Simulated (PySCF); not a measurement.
C₆H₁₈Al₂, neutral, multiplicity 1. Atoms are numbered in the order given.

```xyz
26

Al     1.3021     0.0000     0.0082
Al    -1.3021     0.0000     0.0082
C      0.0000    -1.6979    -0.2460
H      0.8595    -2.2198     0.2350
H     -0.8595    -2.2198     0.2350
H      0.0000    -1.9866    -1.3163
C      2.0351     0.0000     1.8399
H      2.6753     0.8900     2.0235
H      1.2461     0.0000     2.6211
H      2.6753    -0.8900     2.0235
C      2.4269     0.0000    -1.6096
H      3.0900     0.8908    -1.6455
H      3.0900    -0.8908    -1.6455
H      1.8248     0.0000    -2.5426
C      0.0000     1.6979    -0.2460
H     -0.8595     2.2198     0.2350
H      0.8595     2.2198     0.2350
H      0.0000     1.9866    -1.3163
C     -2.0351     0.0000     1.8399
H     -2.6753     0.8900     2.0235
H     -2.6753    -0.8900     2.0235
H     -1.2461     0.0000     2.6211
C     -2.4269     0.0000    -1.6096
H     -3.0900     0.8908    -1.6455
H     -1.8248     0.0000    -2.5426
H     -3.0900    -0.8908    -1.6455
```
Charge 0, spin multiplicity 1.

The structure is a stationary point at PBE-D3(BJ)/def2-SVP. The isomer is the one that the SMILES or the coordinates give; other isomers of the formula were not compared.

The numbers are results of PySCF 2.14.0 with PBE-D3(BJ)/def2-SVP, not measurements.

Frequencies are harmonic and unscaled.

Computed vibrational spectrum:
```csv
mode,ν (cm⁻¹),IR (km/mol),moving atoms (share of kinetic energy)
1,58,1.1,"C 70 %, H 30 %"
2,92,0.0,"H 53 %, C 46 %"
3,104,0.0,H 99 %
4,109,0.0,H 99 %
5,111,0.1,H 96 %
6,115,0.0,"H 80 %, C 20 %"
7,136,0.0,"C 64 %, H 35 %"
8,138,5.2,"H 47 %, C 37 %, Al 16 %"
9,158,3.5,"C 43 %, Al 30 %, H 28 %"
10,159,4.7,"C 46 %, H 40 %, Al 14 %"
11,168,0.0,"Al 46 %, H 33 %, C 21 %"
12,175,0.0,H 98 %
13,178,1.6,"C 54 %, H 40 %"
14,178,0.0,"H 83 %, C 10 %"
15,199,1.7,"C 47 %, H 39 %, Al 13 %"
16,310,0.0,"Al 51 %, C 33 %, H 15 %"
17,313,0.0,"C 59 %, Al 26 %, H 15 %"
18,356,48.4,"C 51 %, H 30 %, Al 19 %"
19,451,0.4,"C 79 %, H 17 %"
20,484,46.2,"C 53 %, Al 25 %, H 23 %"
21,551,93.0,"C 55 %, H 27 %, Al 19 %"
22,552,0.0,H 91 %
23,568,9.3,"H 75 %, C 24 %"
24,571,1.2,"H 81 %, C 18 %"
25,578,0.3,"H 84 %, C 16 %"
26,581,0.7,"C 48 %, H 26 %, Al 26 %"
27,602,0.0,"H 80 %, C 19 %"
28,603,152.2,"H 75 %, C 23 %"
29,632,10.3,"C 40 %, H 40 %, Al 20 %"
30,672,25.0,"H 73 %, C 25 %"
31,675,38.2,"Al 45 %, C 32 %, H 23 %"
32,694,197.3,"H 68 %, C 23 %, Al 9 %"
33,695,0.0,"H 69 %, C 23 %"
34,702,203.8,"H 62 %, C 23 %, Al 14 %"
35,719,3.0,"H 61 %, C 22 %, Al 18 %"
36,762,210.9,"H 47 %, Al 28 %, C 25 %"
37,1166,1.5,"H 78 %, C 22 %"
38,1166,24.5,"H 80 %, C 20 %"
39,1167,27.9,"H 79 %, C 21 %"
40,1173,44.0,"H 79 %, C 20 %"
41,1211,48.2,"H 85 %, C 15 %"
42,1214,0.0,"H 87 %, C 13 %"
43,1367,0.0,H 94 %
44,1368,0.2,H 95 %
45,1371,0.7,H 96 %
46,1372,0.8,H 96 %
47,1375,0.0,H 95 %
48,1377,0.0,H 95 %
49,1379,0.0,H 95 %
50,1379,0.7,H 96 %
51,1383,0.8,H 96 %
52,1387,0.0,H 96 %
53,1392,3.7,H 96 %
54,1394,5.8,H 96 %
55,2945,1.1,H 96 %
56,2945,0.0,H 96 %
57,2955,2.6,H 97 %
58,2956,12.4,H 97 %
59,2958,6.3,H 97 %
60,2958,5.4,H 97 %
61,3003,0.0,"H 91 %, C 9 %"
62,3005,25.8,"H 91 %, C 9 %"
63,3044,0.0,"H 91 %, C 9 %"
64,3044,19.0,"H 91 %, C 9 %"
65,3050,0.0,"H 91 %, C 9 %"
66,3050,21.0,"H 91 %, C 9 %"
67,3052,19.2,"H 91 %, C 9 %"
68,3054,2.7,"H 91 %, C 9 %"
69,3055,16.9,"H 91 %, C 9 %"
70,3055,6.9,"H 91 %, C 9 %"
71,3069,0.6,"H 91 %, C 9 %"
72,3070,5.8,"H 91 %, C 9 %"
```
